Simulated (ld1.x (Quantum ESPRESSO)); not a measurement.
**Plane-wave convergence, TM potential for U (Z = 92)**

- Element: U
- Generator: ld1.x (Quantum ESPRESSO) 7.5
- Type: norm-conserving Troullier–Martins (Kleinman–Bylander form)
- Functional: PBE
- Relativity: scalar-relativistic
- Frozen core: [Xe] 4f14
- Valence charge: 24
- Reference configuration: 5d10 5f4 6s2 6p6 6d0 7s2 7p0
- Partial waves: 6s (bound): rc 1.44 bohr; 5d (bound): rc 1.06 bohr; 5f (bound): rc 1.02 bohr; 6p (bound): rc 1.86 bohr
- Local potential: the p channel
- Core correction: none

Occupied shells without a wave of their own: 7s. They enter only through the test configuration that unscreens the potential.

The pseudo-atom Hamiltonian at the reference potential is diagonalised in spherical Bessel functions j_l(qr) that vanish at 20 bohr, with q² up to the cutoff. All-electron valence levels (Ry): 6s -3.3334, 7s -0.2811, 5d -7.0083, 6d -0.1179, 5f -0.0594, 6p -1.5672, 7p -0.0759.

Task: How do the lowest levels (Ry) of each channel move with the cutoff, and are there ghosts?

Result:

| cutoff (Ry) | s #1 | s #2 | d #1 | d #2 | d #3 | f #1 | f #2 | p #1 | p #2 | p #3 | Σ f·Δε (mRy) |
| --- | --- | --- | --- | --- | --- | --- | --- | --- | --- | --- | --- |
| 8 | -2.8511 | -0.2323 | -0.6714 | 0.0296 | 0.1209 | 0.0908 | 0.1983 | -1.4704 | -0.0706 | 0.0535 | 65624.0 |
| 21 | -3.2894 | -0.2816 | -2.7976 | -0.0028 | 0.0808 | 0.0907 | 0.1976 | -1.5564 | -0.0755 | 0.0514 | 42871.3 |
| 45 | -3.3250 | -0.2852 | -6.4693 | -0.0573 | 0.0590 | 0.0906 | 0.1949 | -1.5663 | -0.0763 | 0.0511 | 6014.9 |
| 90 | -3.3330 | -0.2861 | -6.9984 | -0.0616 | 0.0581 | 0.0199 | 0.0928 | -1.5672 | -0.0764 | 0.0510 | 418.7 |
| 160 | -3.3335 | -0.2862 | -7.0082 | -0.0617 | 0.0581 | -0.0576 | 0.0919 | -1.5672 | -0.0764 | 0.0510 | 8.7 |
| 300 | -3.3335 | -0.2862 | -7.0085 | -0.0617 | 0.0581 | -0.0591 | 0.0918 | -1.5672 | -0.0764 | 0.0510 | 0.0 |
| 400 | -3.3335 | -0.2862 | -7.0085 | -0.0617 | 0.0581 | -0.0591 | 0.0918 | -1.5672 | -0.0764 | 0.0510 | 0.0 |

Result: no extra level below or beside the all-electron valence levels (s, d, f, p tested); 10 mRy is reached at 160 Ry and 1 mRy at 230 Ry.

2 of 7 tests not solved or not reliable.

The run behind this took 2.5 s on one thread (processor not recorded).
